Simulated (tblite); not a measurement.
Parent: `[CH2:1]=[C:2]([F:3])[SiH:4]1[SiH2:5][O:6][SiH2:7]1` with C1–C2–Si4–Si5 137°, C2H7FOSi3.

Structures optimised with GFN2-xTB, isolated species. One conformer each, not checked by frequencies here.

```csv
coordinate of the parent,value
C1=C2,1.322 Å
C2–F3,1.364 Å
C2–Si4,1.894 Å
Si4–Si5,2.354 Å
Si5–O6,1.663 Å
O6–Si7,1.662 Å
Si4–Si7,2.353 Å
C1–C2–F3,118.2°
C1–C2–Si4,128.9°
F3–C2–Si4,112.9°
C2–Si4–Si5,118.1°
C2–Si4–Si7,118.1°
Si5–Si4–Si7,73.6°
Si4–Si5–O6,85.1°
Si5–O6–Si7,116.0°
Si4–Si7–O6,85.1°
```

Q: How does the shared frame change in `[CH2:1]=[C:2]([F:3])[Si:4]1([CH2:5][CH3:6])[SiH2:7][O:8][SiH2:9]1` with C1–C2–Si4–C5 7°, C2–Si4–C5–C6 71°, C4H11FOSi3? Atoms pair as C1 = C1, C2 = C2, F3 = F3, Si4 = Si4, Si5 = Si7, O6 = O8, Si7 = Si9 (parent first).

A: 
```
     parent     relative  value in the relative  change
      C1=C2        C1=C2                1.323 Å  +0.001
      C2–F3        C2–F3                1.365 Å  +0.001
     C2–Si4       C2–Si4                1.907 Å  +0.013
    Si4–Si5      Si4–Si7                2.362 Å  +0.008
     Si5–O6       Si7–O8                1.659 Å  -0.004
     O6–Si7       O8–Si9                1.663 Å  +0.001
    Si4–Si7      Si4–Si9                2.363 Å  +0.010
   C1–C2–F3     C1–C2–F3                 117.8°    -0.4
  C1–C2–Si4    C1–C2–Si4                 130.2°    +1.3
  F3–C2–Si4    F3–C2–Si4                 112.0°    -0.9
 C2–Si4–Si5   C2–Si4–Si7                 115.0°    -3.1
 C2–Si4–Si7   C2–Si4–Si9                 114.0°    -4.1
Si5–Si4–Si7  Si7–Si4–Si9                  73.6°     0.0
 Si4–Si5–O6   Si4–Si7–O8                  84.8°    -0.3
 Si5–O6–Si7   Si7–O8–Si9                 116.9°    +0.9
 Si4–Si7–O6   Si4–Si9–O8                  84.7°    -0.4
```

Of the parent's bonds, C2–Si4 changes most (+0.013 Å). Bonds of the relative outside the shared frame: Si4–C5 1.920, C5–C6 1.525 Å. Point group Cs → C1.

Q: How does the shared frame change in `[CH2:1]=[C:2]([CH3:3])[Si:4]1([C:5](=[CH2:6])[F:7])[SiH2:8][O:9][SiH2:10]1` with C1–C2–Si4–C5 -18°, C2–Si4–C5–C6 -39°, C5H11FOSi3? Atoms pair as C1 = C6, C2 = C5, F3 = F7, Si4 = Si4, Si5 = Si8, O6 = O9, Si7 = Si10 (parent first).

A: 
```csv
parent,relative,value in the relative,change
C1=C2,C6=C5,1.322 Å,0.000
C2–F3,C5–F7,1.365 Å,+0.001
C2–Si4,C5–Si4,1.908 Å,+0.014
Si4–Si5,Si4–Si8,2.362 Å,+0.008
Si5–O6,Si8–O9,1.664 Å,+0.001
O6–Si7,O9–Si10,1.659 Å,-0.003
Si4–Si7,Si4–Si10,2.367 Å,+0.014
C1–C2–F3,C6–C5–F7,117.9°,-0.3
C1–C2–Si4,C6–C5–Si4,129.4°,+0.5
F3–C2–Si4,F7–C5–Si4,112.6°,-0.3
C2–Si4–Si5,C5–Si4–Si8,116.8°,-1.3
C2–Si4–Si7,C5–Si4–Si10,116.7°,-1.4
Si5–Si4–Si7,Si8–Si4–Si10,73.5°,-0.1
Si4–Si5–O6,Si4–Si8–O9,84.8°,-0.3
Si5–O6–Si7,Si8–O9–Si10,116.8°,+0.8
Si4–Si7–O6,Si4–Si10–O9,84.8°,-0.3
```

Of the parent's bonds, C2–Si4 and Si4–Si7 change most and about equally (+0.014 Å). Bonds of the relative outside the shared frame: C1=C2 1.327, C2–C3 1.499, C2–Si4 1.899 Å. Point group Cs → C1.

All values are computed, not measured.

Time and hardware: 3 timed runs behind this (GFN2-xTB geometry optimisation; inputs of 14 to 21 atoms) took 0.47 to 4.2 s of wall time each, on one thread of Arm Neoverse N1 or Arm Neoverse V1. The hosts were shared with other jobs.
